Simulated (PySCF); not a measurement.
## Telling isomers of C4H6N2O apart by NMR

PySCF calculation with GFN2-xTB geometry and σ from GIAO-PBE0/pcSseg-1; rapidly exchanging positions averaged, single conformer, no solvent, non-relativistic.

Chemical shifts δ = σref − σ; TMS for 1H (σref 31.72), 13C (σref 186.93), all at this level. Where no couplings were computed, multiplicities follow the n + 1 count of equivalent neighbours, and m marks all less simple cases (inequivalent or close neighbours, rings, F or P nearby). Acid and N–H amide carbonyl carbons lie up to 10 ppm further downfield in solution (hydrogen bonding). Shifts are as computed. Against solution values, carbons near 30 ppm lie about +3 ppm off and those near 130 ppm about +5 ppm (rms about the fit 2.1 ppm; single classes can miss by 10 ppm). Of 1328 compounds with measured shifts, 309 miss one by over three times the rms of a fit or turn the order of signals round; such compounds aren't used in these exercises. Signals without a measured value on file couldn't be tested in this way; 1H shifts scatter by 0.2 ppm about their fit, and single ones miss by 0.5 ppm. Groups on amide-type nitrogens are kept apart (slow C–N rotation). OH and NH positions are gas-phase values without hydrogen bonding to other molecules.

(1) Tabulate the signals of `CCc1nnco1`, `C=C/N=C\C(N)=O`, `CCc1ncno1` and their relative energies.

(2) What is the quickest way to tell CCc1nnco1 from CCc1ncno1?

(3) What is the quickest way to tell CCc1nnco1 from C=C/N=C\C(N)=O?

(4) What is the quickest way to tell C=C/N=C\C(N)=O from CCc1ncno1?

## Answers

(1) 
| SMILES | carbon types | δC | δH | E rel. (kcal/mol) |
| --- | --- | --- | --- | --- |
| CCc1nnco1 | 1×C 1×CH 1×CH2 1×CH3 | 175.0, 158.4, 23.9, 17.1 | 8.17 (s, 1H), 3.05 (q, 2H), 1.36 (t, 3H) | 0.0 |
| C=C/N=C\C(N)=O | 1×C 2×CH 1×CH2 | 164.4, 154.2, 150.1, 90.8 | 7.61 (m, 1H), 7.43 (s, 1H), 7.27 (br, 1H), 4.80 (br, 1H), 4.34 (m, 1H), 4.27 (m, 1H) | 5.3 |
| CCc1ncno1 | 1×C 1×CH 1×CH2 1×CH3 | 188.7, 163.0, 25.1, 16.9 | 8.34 (s, 1H), 3.11 (q, 2H), 1.40 (t, 3H) | 5.0 |

Energies are electronic energies at PBE0/pcSseg-1 on these geometries, without zero-point or thermal terms, each for the one conformer computed, which needn't be the lowest.

(2) Both give the same number of carbon signals, with the same numbers of each carbon type, so the positions decide. The first has a substituted aromatic carbon next to the ring oxygen (C) at 175.0 ppm, the second a substituted aromatic carbon next to the ring oxygen (C) at 188.7 ppm.

(3) Both give the same number of carbon signals, but DEPT or the intensities differ. The first has an sp3 CH2 on an aromatic ring at 23.9 ppm, the second a terminal =CH2 carbon at 90.8 ppm. Their most deshielded carbons lie at 175.0 and 164.4 ppm. In the proton spectra the most deshielded non-exchanging signals are 8.17 (s, 1H) and 7.61 (m, 1H).

(4) Both give the same number of carbon signals, but DEPT or the intensities differ. The first has a terminal =CH2 carbon at 90.8 ppm, the second an sp3 CH2 on an aromatic ring at 25.1 ppm. Their most deshielded carbons lie at 164.4 and 188.7 ppm. In the proton spectra the most deshielded non-exchanging signals are 7.61 (m, 1H) and 8.34 (s, 1H).

Timing: 3 timed runs behind this (PBE0/pcSseg-1 NMR shielding; inputs of 13 atoms) took 16 to 25 s of wall time each, on one thread of Arm Neoverse N1 or Arm Neoverse V1 (where recorded). Some hosts were shared, so the times are rough.
